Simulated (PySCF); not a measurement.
How PBE and B3LYP compare on the HOMO–LUMO gap of the Kohn–Sham levels of molecules with a metal or metalloid centre.

Values in eV, from PySCF. Where two bases are given, the first is that of PBE. B3LYP is a level with its own limits.

```
system                                    basis   PBE  B3LYP  PBE − B3LYP
------------------------------------  ---------  ----  -----  -----------
[SiH3]N([SiH3])[SiH3] singlet         def2-TZVP  5.09   6.85        -1.76
B[SiH2]CC=C singlet                   def2-TZVP  2.48   4.08        -1.61
C#C[SiH2][SiH2]N singlet              def2-TZVP  4.62   6.45        -1.83
C#C/C=[CH]\[GeH3] singlet             def2-TZVP  4.02   5.54        -1.52
[SiH3]C[SiH2][SiH3] singlet           def2-TZVP  6.15   7.74        -1.59
C=C[SiH2][SiH2]O singlet              def2-TZVP  4.96   6.54        -1.58
[SiH3]O[SiH2]c1ccco1 singlet          def2-TZVP  4.57   6.07        -1.50
COC(=O)CC[SiH3] singlet                def2-SVP  5.44   7.61        -2.16
C[Si](C)(C)/C=C\C#N singlet            def2-SVP  4.27   5.92        -1.65
C[Si](C)(C)[SiH2][Si](F)(F)F singlet   def2-SVP  5.88   7.51        -1.62
c1csc([SiH2]c2ccncc2)c1 singlet        def2-SVP  3.67   5.69        -2.02
```

The mean difference from B3LYP is -1.71 eV (median -1.62) and the mean absolute one 1.71 eV (median 1.62); PBE lies above in 0 and below in 11 of 11 cases. It is closest for [SiH3]O[SiH2]c1ccco1 singlet (-1.50), C#C/C=[CH]\[GeH3] singlet (-1.52), C=C[SiH2][SiH2]O singlet (-1.58) and furthest off for COC(=O)CC[SiH3] singlet (-2.16), c1csc([SiH2]c2ccncc2)c1 singlet (-2.02), C#C[SiH2][SiH2]N singlet (-1.83).
